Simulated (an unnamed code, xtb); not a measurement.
System: CH$_{3}$Cl$_{2}$Ga (charge 0, singlet). SMILES: [CH3][Ga]([Cl])[Cl]

Atoms: C1, Ga2, Cl3, Cl4, H5, H6, H7. Bonds: C1-Ga2, C1-H5, C1-H6, C1-H7, Ga2-Cl3, Ga2-Cl4.

Optimised bond lengths (Å) and angles (degrees) at several levels: GFN-FF with xtb; GFN1-xTB with xtb; r2SCAN/def2-TZVP with the unnamed code; B3LYP-D3(BJ)/def2-TZVP with the unnamed code; PBE0/def2-TZVP with the unnamed code.

```
coordinate  GFN-FF  GFN1-xTB  r2SCAN/def2-TZVP  B3LYP-D3(BJ)/def2-TZVP  PBE0/def2-TZVP
----------  ------  --------  ----------------  ----------------------  --------------
C1-Ga2       1.965     1.979             1.942                   1.957           1.945
C1-H5        1.086     1.092             1.090                   1.088           1.090
C1-H7        1.086     1.095             1.092                   1.091           1.092
Ga2-Cl3      2.144     2.144             2.137                   2.154           2.139
Ga2-Cl4      2.144     2.144             2.137                   2.155           2.139
Ga2-C1-H5    110.2     111.8             110.3                   110.0           110.2
Ga2-C1-H6    110.2     111.7             110.1                   109.9           110.1
```
